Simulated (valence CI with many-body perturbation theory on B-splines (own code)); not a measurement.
## Which ion has this spectrum?

A relativistic CI+MBPT calculation for an atom or ion with 32 electrons gives these levels (eV):

| J | Parity | E | g |
| --- | --- | --- | --- |
| 0 | even | 0.0 |  |
| 1 | even | 1241.6 | 1.49 |
| 2 | even | 1248.5 | 1.15 |
| 2 | odd | 1462.6 | 1.49 |
| 1 | odd | 1488.0 | 1.12 |
| 2 | odd | 1556.3 | 0.75 |
| 1 | odd | 1593.3 | 0.83 |
| 1 | even | 1779.9 | 0.47 |
| 2 | odd | 1787.1 | 1.28 |
| 2 | even | 1788.1 | 1.09 |
| 3 | odd | 1790.0 | 1.10 |
| 3 | even | 2006.0 | 1.32 |
| 2 | even | 2021.1 | 1.04 |
| 3 | even | 2113.7 | 0.81 |

The energies are calculated, and their last digits are not significant.

(1) Which is it?
A. Og86+
B. Fl82+
C. Mc83+
D. Ts85+

Results:

(1) D. Ts85+, ground level (4s^2 4p1/2^2) J=0.

Cost: the run behind this needed 70 s of wall time on one thread of AMD EPYC 9R45 (Zen 5). The host was shared with other jobs, which can slow a run.
